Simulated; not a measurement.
Values are calculated unless marked as measured or tabulated.
Fr IV, configuration [Hg] 6p3 7p1 (not the ground configuration).

Level of theory: scalar-relativistic Kohn-Sham, PBEsol, spin-polarised, spherical densities, finite nucleus; open shells are filled with parallel spins first (spin-orbit coupling, left out, can overturn this in heavy ions); Fermi nuclear charge, rms radius 5.6951 fm (a radial shooting solver on a logarithmic mesh with Libxc functionals).

Energy parts (eV):
total: -659585.91
kinetic: 758641.87
electron-nucleus: -1653588.52
Hartree: 246804.49
exchange-correlation: -11443.75

Orbitals (lengths in bohr, moments of r in powers of bohr):
| orbital | occ. | eigenvalue (eV) | <1/r> | <r^2> | <r> | <r^4> |
|---|---|---|---|---|---|---|
| 1s up | 1 | -101309.4 | 111.3 | 0.0003058 | 0.01481 | 2.627e-07 |
| 1s down | 1 | -101309.3 | 111.3 | 0.0003058 | 0.01481 | 2.627e-07 |
| 2s up | 1 | -18563.63 | 26.20 | 0.004602 | 0.06224 | 0.00003694 |
| 2s down | 1 | -18563.58 | 26.20 | 0.004602 | 0.06224 | 0.00003694 |
| 2p up | 3 | -15707.51 | 22.50 | 0.004006 | 0.05720 | 0.00003195 |
| 2p down | 3 | -15707.42 | 22.50 | 0.004006 | 0.05720 | 0.00003195 |
| 3s up | 1 | -4604.603 | 9.694 | 0.02950 | 0.1605 | 0.001312 |
| 3s down | 1 | -4604.537 | 9.694 | 0.02950 | 0.1605 | 0.001312 |
| 3p up | 3 | -3799.219 | 8.637 | 0.03104 | 0.1635 | 0.001507 |
| 3p down | 3 | -3799.145 | 8.637 | 0.03104 | 0.1635 | 0.001507 |
| 3d up | 5 | -3037.520 | 8.064 | 0.02576 | 0.1484 | 0.001158 |
| 3d down | 5 | -3037.451 | 8.064 | 0.02576 | 0.1484 | 0.001158 |
| 4s up | 1 | -1139.112 | 4.207 | 0.1384 | 0.3503 | 0.02750 |
| 4s down | 1 | -1139.005 | 4.207 | 0.1384 | 0.3503 | 0.02749 |
| 4p up | 3 | -875.3386 | 3.747 | 0.1598 | 0.3752 | 0.03742 |
| 4p down | 3 | -875.2242 | 3.747 | 0.1598 | 0.3752 | 0.03741 |
| 4d up | 5 | -588.9336 | 3.380 | 0.1765 | 0.3914 | 0.04840 |
| 4d down | 5 | -588.8067 | 3.380 | 0.1765 | 0.3914 | 0.04838 |
| 4f up | 7 | -277.9589 | 3.019 | 0.1863 | 0.3971 | 0.06416 |
| 4f down | 7 | -277.8217 | 3.020 | 0.1862 | 0.3970 | 0.06410 |
| 5s up | 1 | -255.0541 | 1.843 | 0.6282 | 0.7495 | 0.5583 |
| 5s down | 1 | -254.7648 | 1.843 | 0.6279 | 0.7495 | 0.5572 |
| 5p up | 3 | -176.9540 | 1.591 | 0.8058 | 0.8469 | 0.9400 |
| 5p down | 3 | -176.6520 | 1.592 | 0.8035 | 0.8459 | 0.9318 |
| 5d up | 5 | -90.9058 | 1.276 | 1.210 | 1.030 | 2.272 |
| 5d down | 5 | -90.3188 | 1.283 | 1.191 | 1.023 | 2.183 |
| 6s up | 1 | -60.2508 | 0.7688 | 3.176 | 1.690 | 14.24 |
| 6s down | 1 | -57.7101 | 0.7797 | 3.128 | 1.675 | 13.93 |
| 6p up | 3 | -41.9132 | 0.6338 | 4.546 | 2.019 | 29.61 |
| 6p down | 0 | -39.0061 | 0.6349 | 4.583 | 2.024 | 30.42 |
| 7p up | 1 | -16.8624 | 0.2969 | 20.17 | 4.273 | 550.2 |

The highest occupied level is 7p up at -16.862 eV. The configuration is held as typed, so some empty levels lie below it. The spin density at the nucleus is -31.13 e/bohr^3 (1s -2.79, 2s 0.84, 3s 0.82, 4s 0.29, 5s 1.35, 6s -31.64). Summed over all electrons, <r^2> = 64.35 bohr^2, which gives a Langevin (diamagnetic) susceptibility term of -51 x 10^-6 cm^3/mol.

Timing: the run behind this took 0.4 s of wall time on one thread (processor not recorded).
